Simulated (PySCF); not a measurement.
**Where the electron goes**

Compound: Ge(NMe2)2H2, C₄H₁₄GeN₂.
Z-matrix (Å and degrees, PBE0-D3(BJ)/def2-SVP geometry), rows numbered from 1:
```
Ge
N   1  1.8389
C   2  1.4378  1  119.97
C   2  1.4377  1  119.97  3  -151.53
H   3  1.1070  2  110.85  1   148.85
H   3  1.1016  2  110.69  1    30.11
H   3  1.1115  2  113.60  1   -90.86
H   4  1.1016  2  110.68  1   -30.05
H   4  1.1115  2  113.61  1    90.94
H   4  1.1069  2  110.85  1  -148.75
N   1  1.8386  2  117.51  3    75.86
C  11  1.4379  1  120.11  2   -75.75
C  11  1.4376  1  120.19  2    76.60
H  12  1.1115 11  113.55  1    92.05
H  12  1.1015 11  110.71  1   -28.91
H  12  1.1071 11  110.88  1  -147.66
H  13  1.1016 11  110.72  1    29.07
H  13  1.1072 11  110.87  1   147.82
H  13  1.1114 11  113.58  1   -91.92
H   1  1.5375  2  105.75  3   -41.92
H   1  1.5373  2  105.84  3  -166.36
```

Method used: PySCF 2.14.0, density-fitted response routines, TDDFT CAM-B3LYP/def2-SVPD, vertical, gas phase, core orbitals frozen in the response. The CAM-B3LYP/def2-SVPD calculation is non-relativistic and has no spin–orbit coupling, an omission that weighs most on germanium.

Kohn–Sham orbitals with the atoms that hold most of them (Löwdin shares over 4%, at most four atoms; ? is withheld):

```csv
orbital,ε (eV),atoms
HOMO-3,-10.78,"Ge1 35%, H21 22%, H20 22%"
HOMO-2,-10.66,"Ge1 22%, N2 14%, N11 14%, H20 8%"
HOMO-1,-7.92,"N2 28%, N11 27%, Ge1 8%, C4 5%"
HOMO,?,?
LUMO,1.02,?
LUMO+1,1.65,"Ge1 41%, H21 13%, H20 13%, N2 4%"
LUMO+2,1.83,"Ge1 11%, C13 9%, C3 9%, C4 9%"
```

Question: Give the leading atoms of the HOMO.

Answer: N11 (bonded to 2 C and Ge) 31%; N2 (bonded to 2 C and Ge) 31%; C13 (bonded to N and 3 H) 5%; C12 (bonded to N and 3 H) 5%. By element: nitrogen 63%, carbon 10% or more.

Question: Give the leading atoms of the LUMO.

Answer: Ge1 (bonded to 2 N and 2 H) 20%; C12 (bonded to N and 3 H) 7%; C13 (bonded to N and 3 H) 7%; C4 (bonded to N and 3 H) 7%. By element: carbon 21% or more, germanium 20%.

Question: What is the HOMO energy, and the HOMO–LUMO gap?

Answer: ε(HOMO) = -7.13 eV; the gap is 8.15 eV (0.2994 hartree).

Question: How does S1 compare with the orbital gap of 8.15 eV?

Answer: S1 is at 5.33 eV (f = 0.0003), 2.82 eV below the gap, made of HOMO→LUMO (86%). 

Question: One configuration dominates each of S1 and S3. Which, and how do the shares of the two leading atoms of either orbital change from the occupied to the empty one?

Answer: 
- S1 (5.33 eV, f 0.0003), HOMO→LUMO (86%): N11 31% → at most 8%, N2 31% → at most 8%, Ge1 at most 5% → 20%, C12 5% → 7%
- S3 (6.12 eV, f 0.040), HOMO→LUMO+1 (82%): N11 31% → at most 5%, N2 31% → 4%, Ge1 at most 5% → 41%, H21 at most 5% → 13%

One conformer stands for the species.

Without π bonds the low states are Rydberg-like; a valence basis with one diffuse set may place them up to an eV too high.

Timing: the TDDFT CAM-B3LYP/def2-SVPD run behind this (21 atoms in its input) took 58 s (wall time) on 2 threads of AMD EPYC 7B13, with a peak memory of 1.8 GiB. The host was shared, so the time is rough.
